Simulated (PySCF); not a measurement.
Members of one series of related molecules.

All values: PBE0/def2-SVPD (PySCF) at GFN2-xTB geometries, gas phase, one conformer each. Core orbitals are frozen in the response; Δα² is half the sum of the squared differences of the principal polarisabilities.

**Question.** Rank by dipole moment, lowest first.
A. `[CH2:1]=[CH:2][O:3][Si@H:4]([Cl:5])[CH2:6][Cl:7]` with C1–C2–O3–Si4 166°, C2–O3–Si4–Cl5 175°, O3–Si4–C6–Cl7 -65°
B. `C=C1O[Si@@H](Cl)[C@@H]1Cl`
C. `[Cl:1]/[CH:2]=[CH:3]/[O:4][Si@H:5]([Cl:6])[CH2:7][Cl:8]` with C2–C3–O4–Si5 -3°, C3–O4–Si5–Cl6 56°, O4–Si5–C7–Cl8 -58°
D. `[CH2:1]=[CH:2][O:3][Si@H:4]([Cl:5])[CH2:6][SiH2:7][Cl:8]` with C1–C2–O3–Si4 -165°, C2–O3–Si4–Cl5 -37°, O3–Si4–C6–Si7 -31°, Si4–C6–Si7–Cl8 -171°
E. `[CH2:1]=[CH:2][O:3][SiH:4]([CH2:5][Cl:6])[CH2:7][Cl:8]` with C1–C2–O3–Si4 -4°, C2–O3–Si4–C5 178°, O3–Si4–C5–Cl6 61°, O3–Si4–C7–Cl8 179°

**Answer.** A (0.62 D), B (0.93 D), D (1.24 D), C (1.52 D), E (2.01 D).

**Question.** Rank by mean static polarisability, lowest first.
A. `ClC[Si@]1(Cl)C=CO1`
B. `C=CO[Si@@H](Cl)CCCl`
C. `C=CO[SiH2][Si@H](Cl)CCl`
D. `C=C1O[Si@@H](Cl)[C@@H]1Cl`
E. `C=CO[Si@H](Cl)C[SiH2]Cl`
F. `C=CO[Si@H](Cl)CCl`

**Answer.** A (12.65 Å³), D (13.12 Å³), F (13.76 Å³), B (15.41 Å³), E (17.44 Å³), C (18.18 Å³).

**Question.** Rank by HOMO energy, highest first.
A. `ClC[Si@]1(Cl)C=CO1`
B. `C=CCO[Si@H](Cl)CCl`
C. `C=CO[Si@@H](Cl)C(Cl)Cl`

**Answer.** A (-7.19 eV), C (-7.46 eV), B (-7.81 eV).

All values together:

| SMILES | change | formula | μ (D) | HOMO (eV) | LUMO (eV) | α (Å³) | Δα (Å³) | electrons | α per electron (Å³) |
| --- | --- | --- | --- | --- | --- | --- | --- | --- | --- |
| C=CO[Si@H](Cl)CCl | parent | C3H6Cl2OSi | 0.62 | -7.22 | -0.29 | 13.76 | 4.76 | 80 | 0.172 |
| C=CO[Si@@H](Cl)CCCl | CH2 inserted into a C-Cl bond | C4H8Cl2OSi | 2.15 | -7.44 | -0.09 | 15.41 | 7.01 | 88 | 0.175 |
| Cl/C=C/O[Si@H](Cl)CCl | H on C replaced by Cl | C3H5Cl3OSi | 1.52 | -7.14 | -0.42 | 15.58 | 4.27 | 96 | 0.162 |
| ClC[Si@]1(Cl)C=CO1 | ring closed by a new Si-C bond | C3H4Cl2OSi | 1.59 | -7.19 | -0.63 | 12.65 | 3.53 | 78 | 0.162 |
| C=CO[Si@@H](Cl)C(Cl)Cl | H on C replaced by Cl | C3H5Cl3OSi | 1.59 | -7.46 | -0.47 | 15.39 | 5.66 | 96 | 0.160 |
| C=C1O[Si@@H](Cl)[C@@H]1Cl | ring closed by a new C-C bond | C3H4Cl2OSi | 0.93 | -7.22 | -0.69 | 13.12 | 5.36 | 78 | 0.168 |
| C=CO[Si@H](Cl)C[SiH2]Cl | SiH2 inserted into a C-Cl bond | C3H8Cl2OSi2 | 1.24 | -7.28 | -0.04 | 17.44 | 5.91 | 96 | 0.182 |
| C=CCO[Si@H](Cl)CCl | CH2 inserted into a C-O bond | C4H8Cl2OSi | 0.70 | -7.81 | -0.14 | 15.32 | 4.53 | 88 | 0.174 |
| C=CO[SiH2][Si@H](Cl)CCl | SiH2 inserted into a O-Si bond | C3H8Cl2OSi2 | 0.92 | -7.14 | -0.92 | 18.18 | 5.41 | 96 | 0.189 |
| C=CO[Si@@H](Cl)[SiH2]CCl | SiH2 inserted into a Si-C bond | C3H8Cl2OSi2 | 1.32 | -7.27 | -0.75 | 18.11 | 3.00 | 96 | 0.189 |
| C=CO[SiH](CCl)CCl | CH2 inserted into a Si-Cl bond | C4H8Cl2OSi | 2.01 | -7.36 | -0.18 | 15.39 | 3.79 | 88 | 0.175 |

Conformers: `[CH2:1]=[CH:2][O:3][Si@H:4]([Cl:5])[CH2:6][Cl:7]` with C1–C2–O3–Si4 166°, C2–O3–Si4–Cl5 175°, O3–Si4–C6–Cl7 -65°; `[CH2:1]=[CH:2][O:3][Si@@H:4]([Cl:5])[CH2:6][CH2:7][Cl:8]` with C1–C2–O3–Si4 2°, C2–O3–Si4–Cl5 61°, O3–Si4–C6–C7 -172°, Si4–C6–C7–Cl8 -179°; `[Cl:1]/[CH:2]=[CH:3]/[O:4][Si@H:5]([Cl:6])[CH2:7][Cl:8]` with C2–C3–O4–Si5 -3°, C3–O4–Si5–Cl6 56°, O4–Si5–C7–Cl8 -58°; `[Cl:1][CH2:2][Si@:3]1([Cl:4])[CH:5]=[CH:6][O:7]1` with Cl1–C2–Si3–Cl4 59°; `[CH2:1]=[CH:2][O:3][Si@@H:4]([Cl:5])[CH:6]([Cl:7])[Cl:8]` with C1–C2–O3–Si4 -1°, C2–O3–Si4–Cl5 170°, O3–Si4–C6–Cl7 63°; `[CH2:1]=[CH:2][O:3][Si@H:4]([Cl:5])[CH2:6][SiH2:7][Cl:8]` with C1–C2–O3–Si4 -165°, C2–O3–Si4–Cl5 -37°, O3–Si4–C6–Si7 -31°, Si4–C6–Si7–Cl8 -171°; `[CH2:1]=[CH:2][CH2:3][O:4][Si@H:5]([Cl:6])[CH2:7][Cl:8]` with C1–C2–C3–O4 139°, C2–C3–O4–Si5 -153°, C3–O4–Si5–Cl6 175°, O4–Si5–C7–Cl8 -69°; `[CH2:1]=[CH:2][O:3][SiH2:4][Si@H:5]([Cl:6])[CH2:7][Cl:8]` with C1–C2–O3–Si4 170°, C2–O3–Si4–Si5 176°, O3–Si4–Si5–Cl6 -73°, Si4–Si5–C7–Cl8 -58°; `[CH2:1]=[CH:2][O:3][Si@@H:4]([Cl:5])[SiH2:6][CH2:7][Cl:8]` with C1–C2–O3–Si4 -179°, C2–O3–Si4–Cl5 60°, O3–Si4–Si6–C7 62°, Si4–Si6–C7–Cl8 57°; `[CH2:1]=[CH:2][O:3][SiH:4]([CH2:5][Cl:6])[CH2:7][Cl:8]` with C1–C2–O3–Si4 -4°, C2–O3–Si4–C5 178°, O3–Si4–C5–Cl6 61°, O3–Si4–C7–Cl8 179°.

**Question.** Give the shifts from the parent, `C=CO[Si@H](Cl)CCl`.

**Answer.** 
```csv
SMILES,change in μ (D),change in HOMO (eV),change in LUMO (eV),change in mean α (Å³)
C=CO[Si@@H](Cl)CCCl,+1.53,-0.22,+0.20,+1.65
Cl/C=C/O[Si@H](Cl)CCl,+0.90,+0.08,-0.13,+1.82
ClC[Si@]1(Cl)C=CO1,+0.97,+0.03,-0.34,-1.11
C=CO[Si@@H](Cl)C(Cl)Cl,+0.97,-0.24,-0.18,+1.63
C=C1O[Si@@H](Cl)[C@@H]1Cl,+0.31,0.00,-0.40,-0.64
C=CO[Si@H](Cl)C[SiH2]Cl,+0.62,-0.06,+0.25,+3.68
C=CCO[Si@H](Cl)CCl,+0.08,-0.59,+0.15,+1.56
C=CO[SiH2][Si@H](Cl)CCl,+0.30,+0.08,-0.63,+4.42
C=CO[Si@@H](Cl)[SiH2]CCl,+0.70,-0.05,-0.46,+4.35
C=CO[SiH](CCl)CCl,+1.39,-0.14,+0.11,+1.63
```

**Question.** How closely does the mean polarisability follow the number of electrons in this set?

**Answer.** The correlation coefficient is 0.88; α per electron runs from 0.160 to 0.189 Å³.

Cost: 11 timed runs behind this (TDDFT PBE0/def2-SVPD; inputs of 11 to 16 atoms) took 48 s to 2.2 min of wall time each (median 1.8 min), on one thread of various Arm Neoverse processors. The hosts were shared with other jobs, which can slow a run.
